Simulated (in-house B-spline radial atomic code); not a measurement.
RPA and G0W0 for Ra+, [Rn] 7s1, highest spin, as one setting changes: the share of exact exchange in the PBE hybrid start. A dash marks a level of low quasi-particle weight. Computed with an all-electron radial atomic-structure program (B-spline basis): all electrons, scalar-relativistic (spin-free one-electron X2C), finite nucleus, each spin shell either full or empty, empty states to l = 9 with an (l + 1/2)⁻⁴ tail; G0W0 by contour deformation at full frequency.

Without the two-electron picture change, the correlation of inner shells comes somewhat too large for so heavy an element.

RPA overbinds a lone outer s electron by self-correlation, and G0W0 tends to as well.

```json
{"share of exact exchange in the PBE hybrid start": "0", "mean-field level (eV)": "-7.950", "G0W0 level (eV)": "7s up -10.556", "RPA correlation (Eh)": "-7.8267"}
{"share of exact exchange in the PBE hybrid start": "0.1", "mean-field level (eV)": "-8.152", "G0W0 level (eV)": "7s up -10.544", "RPA correlation (Eh)": "-7.7716"}
{"share of exact exchange in the PBE hybrid start": "0.2", "mean-field level (eV)": "-8.353", "G0W0 level (eV)": "7s up -10.526", "RPA correlation (Eh)": "-7.7183"}
{"share of exact exchange in the PBE hybrid start": "0.3", "mean-field level (eV)": "?", "G0W0 level (eV)": "?", "RPA correlation (Eh)": "?"}
{"share of exact exchange in the PBE hybrid start": "0.4", "mean-field level (eV)": "-8.751", "G0W0 level (eV)": "7s up -10.484", "RPA correlation (Eh)": "-7.6166"}
{"share of exact exchange in the PBE hybrid start": "0.5", "mean-field level (eV)": "-8.947", "G0W0 level (eV)": "7s up -10.462", "RPA correlation (Eh)": "-7.5678"}
{"share of exact exchange in the PBE hybrid start": "0.6", "mean-field level (eV)": "-9.141", "G0W0 level (eV)": "7s up -10.439", "RPA correlation (Eh)": "-7.5203"}
{"share of exact exchange in the PBE hybrid start": "0.7", "mean-field level (eV)": "?", "G0W0 level (eV)": "?", "RPA correlation (Eh)": "?"}
{"share of exact exchange in the PBE hybrid start": "0.8", "mean-field level (eV)": "-9.525", "G0W0 level (eV)": "7s up -10.393", "RPA correlation (Eh)": "-7.4287"}
{"share of exact exchange in the PBE hybrid start": "0.9", "mean-field level (eV)": "-9.714", "G0W0 level (eV)": "7s up -10.371", "RPA correlation (Eh)": "-7.3844"}
{"share of exact exchange in the PBE hybrid start": "1", "mean-field level (eV)": "-9.901", "G0W0 level (eV)": "7s up -10.349", "RPA correlation (Eh)": "-7.3412"}
```

Task: What belongs in the row for 0.7?

Result: mean-field level (eV): -9.334; G0W0 level (eV): 7s up -10.416; RPA correlation (Eh): -7.474.

Task: What belongs in the row for 0.3?

Result: mean-field level (eV): -8.553; G0W0 level (eV): 7s up -10.506; RPA correlation (Eh): -7.6667.

Run times: 9 timed runs behind this took 29 to 31 s of wall time each (median 30 s), on one thread (processor not recorded).
